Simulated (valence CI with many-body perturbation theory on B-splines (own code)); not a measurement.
Md XXX: E2, M1 decay

Level of theory: relativistic CI+MBPT: four valence electrons over a frozen Dirac-Fock core [Xe] 4f14, a basis of 9 s, 9 p, 10 d, 8 f, 5 g, 3 h, 1 i functions for each j, with the one-electron correlation potential Σ1, the two-electron term Σ2, the three-electron term Σ3, Breit, model QED; selected CI, second order for the rest (own B-spline code, finite nucleus).

No measured spectrum was set against this ion. As an estimate, large intervals hold to a few tenths of a per cent, small ones and those within an open d or f shell to about a per cent. Only levels of the ground parity were solved; by the run's estimate the other parity begins above the list, which can be wrong where configurations are misplaced.

Lines 1 to 50 of 112 in falling wavelength, among levels below 94.447 eV, chosen from the decays that carry over 1 % of a level's rate. Wavelengths and rates use the calculated energies. Electric multipoles are in the length gauge, E1 and E2 with the static RPA response of the core. S is in atomic units (e²a₀⁴ for E2 and M2, e²a₀⁶ for E3), for M1 in squared Bohr magnetons. Weak lines are less certain than strong ones. Lines between different terms over intervals too small for the method are left out, as are lines whose strength nearly cancels. The highest levels of a list are the least certain.

Levels are named by their leading jj configuration (3d3/2^4 stands for four electrons in 3d with j = 3/2), which in mixed levels can hold well under half, so a name can repeat and another be missing. Letters in brackets count levels of one name in rising energy.

```tsv
λ vac (Å)	Upper	Lower	Type	A (s⁻¹)	S (a.u.)
14590	(5d3/2^3 5d5/2) J=3	(5d3/2^3 5d5/2) J=2	M1	3.58e+00	2.88e+00
12090	(5d3/2^2 5d5/2^2) J=6	(5d3/2^2 5d5/2^2) J=5	M1	3.90e+00	3.32e+00
9017	(5d3/2^3 5d5/2) J=3	(5d3/2^3 5d5/2) J=4	M1	1.06e+01	2.02e+00
3104	(5d3/2^3 5d5/2) J=2	(5d3/2^3 5d5/2) J=1	M1	4.62e+02	2.56e+00
2848	(5d3/2^2 5d5/2^2) J=2 [d]	(5d3/2^2 5d5/2^2) J=2 [c]	M1	3.49e+02	1.50e+00
2477	(5d3/2^2 5d5/2^2) J=2 [b]	(5d3/2^2 5d5/2^2) J=2 [a]	M1	3.13e+02	8.82e-01
1621	(5d3/2^2 5d5/2^2) J=2 [d]	(5d3/2^2 5d5/2^2) J=2 [b]	M1	2.23e+02	1.76e-01
1447	(5d3/2^2 5d5/2^2) J=4 [c]	(5d3/2^2 5d5/2^2) J=4 [a]	M1	5.55e+02	5.61e-01
1352	(5d3/2^2 5d5/2^2) J=2 [d]	(5d3/2^2 5d5/2^2) J=1	M1	9.63e+01	4.41e-02
1082	(5d3/2^2 5d5/2^2) J=2 [d]	(5d3/2^2 5d5/2^2) J=3 [a]	M1	3.72e+02	8.72e-02
1039	(5d3/2 5d5/2^3) J=3 [a]	(5d3/2^2 5d5/2^2) J=4 [c]	M1	2.08e+03	6.05e-01
997.6	(5d3/2 5d5/2^3) J=1 [b]	(5d3/2^2 5d5/2^2) J=0 [b]	M1	7.36e+03	8.13e-01
990.2	(5d3/2 5d5/2^3) J=2 [a]	(5d3/2^2 5d5/2^2) J=2 [d]	M1	1.68e+03	3.03e-01
945.3	(5d3/2 5d5/2^3) J=3 [b]	(5d3/2^2 5d5/2^2) J=2 [d]	M1	2.66e+03	5.84e-01
928.7	(5d3/2^2 5d5/2^2) J=0 [b]	(5d3/2^2 5d5/2^2) J=1	M1	6.72e+03	1.99e-01
843.5	(5d5/2^4) J=4	(5d3/2 5d5/2^3) J=3 [c]	M1	3.13e+03	6.27e-01
806.1	(5d3/2^2 5d5/2^2) J=2 [a]	(5d3/2^3 5d5/2) J=3	M1	1.80e+03	1.74e-01
763.9	(5d3/2^2 5d5/2^2) J=2 [a]	(5d3/2^3 5d5/2) J=2	M1	2.00e+04	1.65e+00
762.0	(5d3/2 5d5/2^3) J=3 [b]	(5d3/2^2 5d5/2^2) J=4 [c]	M1	1.04e+03	1.20e-01
760.1	(5d3/2^2 5d5/2^2) J=4 [a]	(5d3/2^3 5d5/2) J=3	M1	7.73e+03	1.13e+00
754.8	(5d3/2 5d5/2^3) J=3 [a]	(5d3/2^2 5d5/2^2) J=2 [b]	M1	2.49e+03	2.78e-01
748.2	(5d3/2^2 5d5/2^2) J=3 [a]	(5d3/2^3 5d5/2) J=3	M1	4.20e+04	4.56e+00
746.5	(5d3/2 5d5/2^3) J=1 [b]	(5d3/2^2 5d5/2^2) J=2 [d]	M1	2.16e+04	1.00e+00
744.0	(5d3/2 5d5/2^3) J=3 [a]	(5d3/2^2 5d5/2^2) J=4 [b]	M1	6.30e+03	6.73e-01
739.2	(5d3/2 5d5/2^3) J=3 [c]	(5d3/2^2 5d5/2^2) J=2 [d]	M1	7.55e+03	7.91e-01
734.8	(5d3/2 5d5/2^3) J=2 [a]	(5d3/2^2 5d5/2^2) J=2 [c]	M1	5.04e+03	3.71e-01
727.3	(5d5/2^4) J=2	(5d3/2 5d5/2^3) J=3 [c]	M1	1.09e+04	7.75e-01
711.7	(5d3/2^2 5d5/2^2) J=3 [a]	(5d3/2^3 5d5/2) J=2	M1	3.02e+04	2.83e+00
709.7	(5d3/2 5d5/2^3) J=3 [b]	(5d3/2^2 5d5/2^2) J=2 [c]	M1	1.80e+03	1.67e-01
701.0	(5d3/2^2 5d5/2^2) J=4 [a]	(5d3/2^3 5d5/2) J=4	M1	6.52e+04	7.50e+00
699.9	(5d3/2 5d5/2^3) J=1 [a]	(5d3/2^2 5d5/2^2) J=2 [b]	M1	6.74e+03	2.57e-01
698.6	(5d3/2^3 5d5/2) J=1	(5d3/2^4) J=0	M1	7.19e+04	2.73e+00
693.5	(5d3/2 5d5/2^3) J=2 [b]	(5d3/2^2 5d5/2^2) J=2 [d]	M1	3.94e+03	2.44e-01
675.4	(5d5/2^4) J=4	(5d3/2 5d5/2^3) J=3 [b]	M1	9.96e+03	1.02e+00
669.0	(5d3/2 5d5/2^3) J=5	(5d3/2^2 5d5/2^2) J=4 [b]	M1	3.20e+04	3.91e+00
662.5	(5d3/2 5d5/2^3) J=4 [a]	(5d3/2^2 5d5/2^2) J=5	M1	6.92e+03	6.71e-01
644.5	(5d3/2 5d5/2^3) J=1 [a]	(5d3/2^2 5d5/2^2) J=1	M1	4.13e+04	1.23e+00
644.1	(5d3/2^2 5d5/2^2) J=5	(5d3/2^3 5d5/2) J=4	M1	3.67e+04	4.00e+00
628.9	(5d3/2^2 5d5/2^2) J=1	(5d3/2^3 5d5/2) J=2	M1	7.01e+04	1.94e+00
627.3	(5d3/2^2 5d5/2^2) J=3 [b]	(5d3/2^3 5d5/2) J=3	M1	1.02e+04	6.51e-01
626.8	(5d3/2 5d5/2^3) J=5	(5d3/2^2 5d5/2^2) J=6	M1	1.66e+04	1.66e+00
622.1	(5d3/2 5d5/2^3) J=3 [c]	(5d3/2^2 5d5/2^2) J=4 [c]	M1	4.02e+04	2.51e+00
619.4	(5d3/2 5d5/2^3) J=4 [a]	(5d3/2^2 5d5/2^2) J=3 [a]	M1	3.69e+04	2.93e+00
616.5	(5d3/2 5d5/2^3) J=6	(5d3/2^2 5d5/2^2) J=6	M1	3.32e+04	3.75e+00
615.4	(5d3/2^2 5d5/2^2) J=4 [b]	(5d3/2^3 5d5/2) J=3	M1	1.49e+04	1.16e+00
614.7	(5d3/2 5d5/2^3) J=2 [a]	(5d3/2^2 5d5/2^2) J=2 [b]	M1	3.58e+04	1.54e+00
614.2	(5d3/2^2 5d5/2^2) J=0 [a]	(5d3/2^3 5d5/2) J=1	M1	1.75e+05	1.51e+00
613.0	(5d3/2^2 5d5/2^2) J=2 [a]	(5d3/2^3 5d5/2) J=1	M1	1.03e+05	4.41e+00
612.6	(5d3/2 5d5/2^3) J=3 [a]	(5d3/2^2 5d5/2^2) J=3 [a]	M1	6.07e+04	3.62e+00
611.6	(5d3/2^2 5d5/2^2) J=6	(5d3/2^3 5d5/2) J=4	E2	3.89e+01	3.87e-02
```

Run time: the run behind this took 1.9 min on one thread of Intel Xeon 6975P-C (Granite Rapids). The host was shared, so the time is rough.
